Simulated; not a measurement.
Reactions of `C[O][Sn][Cl]`.

Computed with an electronic-structure code on PBE0-D4/def2-TZVP structures; ΔE is electronic, products minus reactants. CCSD(T)/CBS adds triple-zeta CCSD(T) − MP2 to the extrapolated MP2 energy (def2 sets, frozen cores). This one scheme is used for every species. Functionals use def2-TZVPP. B3LYP here is the variant with VWN-RPA as its local correlation; programs differ in this. Elements past krypton have def2 core potentials. For Br, Ge, Sn, Ti outer-core shells are correlated without core-valence functions, which leaves a few kJ/mol of doubt a bond. Scalar relativity is left out up to krypton. One conformer a species, not always the lowest.

```
                                                                                   reaction  CCSD(T)/CBS(def2) (eV)
                                              `C[O][Sn][Cl]` + HBr → `[Cl][Sn][Br]` + CH₃OH                   -0.71
                    `C[O][Sn][Cl]` + `C[CH2][Ge][NH2]` → `C[CH2][Sn][Cl]` + `C[O][Ge][NH2]`                       ?
                                         `C[O][Sn][Cl]` + `CBBO` → `CBBOC` + `[OH][Sn][Cl]`                    0.04
                                              `C[O][Sn][Cl]` + H₂S → `[SH][Sn][Cl]` + CH₃OH                   -0.23
                                            `C[O][Sn][Cl]` + CH₃SH → `C[S][Sn][Cl]` + CH₃OH                   -0.25
                                               `C[O][Sn][Cl]` + NH₃ → `C[O][Sn][NH2]` + HCl                    1.09
  `C[O][Sn][Cl]` + `[NH2][Ti]([OH])([OH])[F]` → `C[O][Sn][F]` + `[NH2][Ti]([OH])([OH])[Cl]`                    0.34
              `C[O][Sn][Cl]` + `CO[SiH](Cl)O[SiH3]` → `[SiH3][O][Sn][Cl]` + `CO[SiH](Cl)OC`                       ?
`C[O][Sn][Cl]` + `CN(C)[Si](N)(N(C)C)N(C)C` → `C[O][Sn][NH2]` + `CN(C)[Si](Cl)(N(C)C)N(C)C`                    0.51
                      `C[O][Sn][Cl]` + `[SH][GeH2][Cl]` → `[SH][Sn][Cl]` + `C[O][GeH2][Cl]`                       ?
```

Fill in the missing values. (An estimate is asked.)

The program gave: `C[O][Sn][Cl]` + `C[CH2][Ge][NH2]` → `C[CH2][Sn][Cl]` + `C[O][Ge][NH2]`: +0.08 eV; `C[O][Sn][Cl]` + `CO[SiH](Cl)O[SiH3]` → `[SiH3][O][Sn][Cl]` + `CO[SiH](Cl)OC`: +0.07 eV; `C[O][Sn][Cl]` + `[SH][GeH2][Cl]` → `[SH][Sn][Cl]` + `C[O][GeH2][Cl]`: -0.02 eV.

Largest T1 diagnostic: 0.024, for `[NH2][Ti]([OH])([OH])[Cl]`.

Wall-clock times of runs on species here (2 to 31 atoms): PBE0-D4/def2-TZVPP single point (27 runs), 0.2 to 14 s each on 2 to 11 threads, plus one NVIDIA H100 GPU for 4 of the runs; PBE0-D4/def2-TZVP relaxation (27 runs), 0.6 to 66 s each on 2 to 11 threads, plus one NVIDIA H100 GPU for 5 of the runs; CCSD(T)/def2-TZVPP single point (27 runs), 0.25 s to 3.6 min each on 2 to 11 threads, plus one NVIDIA H100 GPU for 7 of the runs; PBE0-D4/def2-TZVP vibrational analysis (22 runs), 1.5 s to 2.9 min each on 2 to 4 threads, plus one NVIDIA H100 GPU for one of the runs. They ran on various AMD EPYC, Arm Neoverse and Intel Xeon processors (where recorded). Some hosts and some GPUs were shared, so the times are rough. The program was a development build.
